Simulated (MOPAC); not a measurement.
MOPAC input (PM6):

```
PM6 FORCE THERMO(298,298) PRECISE LET CHARGE=1 GEO-OK AUX(PRECISION=9) THREADS=1
H2ISi

Si   -1.69739123 1    0.01733663 1   -0.00352250 1
I     0.52639878 1   -0.00537647 1    0.00109240 1
H    -2.46118141 1    1.27128483 1   -0.00637498 1
H    -2.48663944 1   -1.22074943 1   -0.00389294 1
```

From the last part of the output:

```
     H    4   2.453516   0.119711   0.177975   2.489031

          HEAT OF FORMATION =     198.595359 KCALS/MOLE

          ZERO POINT ENERGY       8.979 KCAL/MOL

           NORMAL COORDINATE ANALYSIS (Total motion = 1 Angstrom)

   Root No.       1         2         3         4         5         6

                 1 A1      1 B2      1 B1      2 A1      3 A1      2 B2

                 288.2     451.7     521.1     868.2    2060.9    2091.2

           1    0.3313   -0.0000    0.0000   -0.0253   -0.0188    0.0000
           2    0.0000    0.0391    0.0000    0.0000    0.0000   -0.0290
           3    0.0000    0.0000   -0.0461    0.0000    0.0000   -0.0000
           4   -0.0780    0.0000   -0.0000   -0.0008    0.0000    0.0000
           5   -0.0000   -0.0050   -0.0000   -0.0000   -0.0000   -0.0001
           6   -0.0000   -0.0000    0.0026   -0.0000   -0.0000   -0.0000
           7    0.2944   -0.4189   -0.0000    0.4042    0.2622   -0.2621
           8   -0.0237   -0.2301   -0.0000    0.2716   -0.4146    0.4086
           9   -0.0000   -0.0000    0.4757    0.0000   -0.0000    0.0000
          10    0.2944    0.4189   -0.0000    0.4042    0.2622    0.2621
          11    0.0237   -0.2301   -0.0000   -0.2716    0.4146    0.4086
          12    0.0000   -0.0000    0.4757   -0.0000    0.0000    0.0000

           MASS-WEIGHTED COORDINATE ANALYSIS (NORMAL COORDINATES)

   Root No.       1         2         3         4         5         6

                 1 A1      1 B2      1 B1      2 A1      3 A1      2 B2

                 288.2     451.7     521.1     868.2    2060.9    2091.2

           1    0.8745   -0.0000    0.0000   -0.1902   -0.1420    0.0000
           2    0.0000    0.2913    0.0000    0.0000    0.0000   -0.2178
           3    0.0000    0.0000   -0.3396    0.0000    0.0000   -0.0000
           4   -0.4377    0.0000   -0.0000   -0.0132    0.0001    0.0000
           5   -0.0000   -0.0792   -0.0000   -0.0000   -0.0000   -0.0011
           6   -0.0000   -0.0000    0.0414   -0.0000   -0.0000   -0.0000
           7    0.1473   -0.5909   -0.0000    0.5761    0.3741   -0.3726
           8   -0.0119   -0.3245   -0.0000    0.3872   -0.5916    0.5809
           9   -0.0000   -0.0000    0.6644    0.0000   -0.0000    0.0000
          10    0.1473    0.5909   -0.0000    0.5761    0.3741    0.3726
          11    0.0119   -0.3245   -0.0000   -0.3872    0.5916    0.5809
          12    0.0000   -0.0000    0.6644   -0.0000    0.0000    0.0000

          DESCRIPTION OF VIBRATIONS

 VIBRATION          1    1A1         ATOM PAIR     ENERGY CONTRIBUTION    RADIAL
 FREQUENCY           288.19         Si1 -- I 2         +46.8% (139.2%)    100.0%
 TRANSITION DIPOLE   3.0967         Si1 -- H 4         +26.6% (104.9%)     26.5%
 TRAVEL (Ang.)       0.1053         Si1 -- H 3         +26.6% (104.9%)     26.5%
 REDUCED MASS       21.0851
 EFFECTIVE MASS     57.5855
 FORCE CONSTANT      1.0318

 VIBRATION          2    1B2         ATOM PAIR     ENERGY CONTRIBUTION    RADIAL
 FREQUENCY           451.69         Si1 -- H 3         +48.0% (106.6%)      6.1%
 TRANSITION DIPOLE   0.4950         Si1 -- H 4         +48.0% (106.6%)      6.1%
 TRAVEL (Ang.)       0.4893         Si1 -- I 2          +4.0% ( 30.7%)      0.0%
 REDUCED MASS        0.6235
 EFFECTIVE MASS      3.6358
 FORCE CONSTANT      0.0750

 VIBRATION          3    1B1         ATOM PAIR     ENERGY CONTRIBUTION    RADIAL
 FREQUENCY           521.09         Si1 -- H 3         +48.9% ( 55.6%)      0.0%
 TRANSITION DIPOLE   1.1540         Si1 -- H 4         +48.9% ( 55.6%)      0.0%
 TRAVEL (Ang.)       0.4108         Si1 -- I 2          +2.2% ( 11.7%)      0.0%
 REDUCED MASS        0.7670
 EFFECTIVE MASS      2.3024
 FORCE CONSTANT      0.1227

 VIBRATION          4    2A1         ATOM PAIR     ENERGY CONTRIBUTION    RADIAL
 FREQUENCY           868.18         Si1 -- H 3         +49.4% ( 57.4%)      0.8%
 TRANSITION DIPOLE   1.3394         Si1 -- H 4         +49.4% ( 57.4%)      0.8%
 TRAVEL (Ang.)       0.3923         Si1 -- I 2          +1.2% (  9.1%)    100.0%
 REDUCED MASS        0.5047
 EFFECTIVE MASS      1.4711
 FORCE CONSTANT      0.2241

 VIBRATION          5    3A1         ATOM PAIR     ENERGY CONTRIBUTION    RADIAL
 FREQUENCY          2060.89         Si1 -- H 3         +50.0% ( 70.8%)     97.5%
 TRANSITION DIPOLE   0.0211         Si1 -- H 4         +50.0% ( 70.8%)     97.5%
 TRAVEL (Ang.)       0.2570
 REDUCED MASS        0.4952
 EFFECTIVE MASS      1.1972
 FORCE CONSTANT      1.2393

 VIBRATION          6    2B2         ATOM PAIR     ENERGY CONTRIBUTION    RADIAL
 FREQUENCY          2091.19         Si1 -- H 4         +49.9% ( 70.8%)     98.5%
 TRANSITION DIPOLE   0.1196         Si1 -- H 3         +49.9% ( 70.8%)     98.5%
 TRAVEL (Ang.)       0.2489         Si1 -- I 2          +0.2% (  4.9%)      0.0%
 REDUCED MASS        0.5205
 EFFECTIVE MASS      1.4621
 FORCE CONSTANT      1.3410

      SYMMETRY NUMBER FOR POINT-GROUP C2v =  2

          SYSTEM IS A GROUND STATE

 H2ISi

          MOLECULE IS NOT LINEAR

          THERE ARE  6 GENUINE VIBRATIONS IN THIS SYSTEM
          THIS THERMODYNAMICS CALCULATION IS LIMITED TO
          MOLECULES WHICH HAVE NO INTERNAL ROTATIONS

                    CALCULATED THERMODYNAMIC PROPERTIES
                                          *
   TEMP. (K)   PARTITION FUNCTION   H.O.F.    ENTHALPY  HEAT CAPACITY ENTROPY
                                   KCAL/MOL   CAL/MOLE    CAL/K/MOL  CAL/K/MOL

 298.00  VIB.     0.1658D+01                   606.8213     4.8168     3.0406
         ROT.     0.8691D+04                   888.2803     2.9808    21.0049
         INT.     0.1441D+05                  1495.1016     7.7976    24.0455
         TRA.     0.1902D+28                  1480.4672     4.9680    41.0605
         TOT.                      198.595    2975.5687    12.7656    65.1060

   *: NOTE: HEATS OF FORMATION ARE RELATIVE TO THE
            ELEMENTS IN THEIR STANDARD STATE AT 298K
              (=  Standard Enthalpy of Formation).

            Hvib:  Zero-point energy is not included.
                   frequencies of less than zero cm-1 are not included.
            Hrot = (3/2)RT
            Htra = (3/2)RT + pV = (5/2)RT

            Heat capacity is Cp, not Cv

          For more information, see: HTTP://OpenMOPAC.net/Manual/thermochemistry.html

           FORCE CONSTANT IN CARTESIAN COORDINATES (Millidynes/A)

    ATOM   CHEMICAL       X               Y               Z
   NUMBER   SYMBOL  FORCE CONSTANT  FORCE CONSTANT  FORCE CONSTANT

      1      Si        2.918600        3.719797        0.518834
      2       I        1.199395        0.096157        0.034730
      3       H        0.905562        1.838757        0.071014
      4       H        0.905562        1.838757        0.071014

 **********************
 *                    *
 * JOB ENDED NORMALLY *
 *                    *
 **********************
```

The dipole moment of an ion depends on the origin.
